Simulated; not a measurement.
Consider the cleavage of the Si–Si bond: `O[SiH2][SiH3]` + `CS[Si]O` → `CS[Si]O[SiH3]` + `O[SiH3]`.

Isolated molecules relaxed with PBE0-D4/def2-TZVP; ΔE leaves out vibrations. CCSD(T)/CBS is the MP2 limit (def2-TZVPP, def2-QZVPP) plus CCSD(T) − MP2 in def2-TZVPP, frozen cores. This one scheme is used for every species. Functionals use def2-TZVPP. B3LYP here is the variant with VWN-RPA as its local correlation; programs differ in this. Each species was taken in one conformer, which may not be the lowest.

```tsv
level	ΔE (kJ/mol)
r2SCAN-D4	-89.7
B3LYP-D4	-99.9
B3LYP	-96.4
MP2/def2-QZVPP	-107.4
```

Problem. What does CCSD(T)/CBS give? (An estimate is asked.)

Solution. The program gave: -98.3 kJ/mol. The listed levels differ from it by 8.6, -1.6, 1.9, -9.1 kJ/mol.

Largest T1 diagnostic among the species: 0.014.

The D4 term adds −3.5 kJ/mol with B3LYP and −2.2 kJ/mol with PBE0; it sums over pairs of atoms, weighted by their polarisabilities, and B3LYP, whose exchange is more repulsive, gets the larger term. From PBE to PBE0 (25 % exact exchange), in def2-TZVPP and without D4, ΔE moves by −8.4 kJ/mol.

CCSD(T)/CBS has its own doubt, a few kJ/mol and more with outer-core shells, so smaller differences from it don't rank the levels.

Wall-clock times of runs on species here (6 to 11 atoms): PBE0-D4/def2-TZVPP single point (4 runs), 1 to 2.9 s each; PBE0-D4/def2-TZVP vibrational analysis (3 runs), 22 s to 2.1 min each. They ran on 2 to 4 threads of AMD EPYC 7R13 or Intel Xeon Platinum 8488C (where recorded). Some hosts were shared with other jobs. The program was a development build.
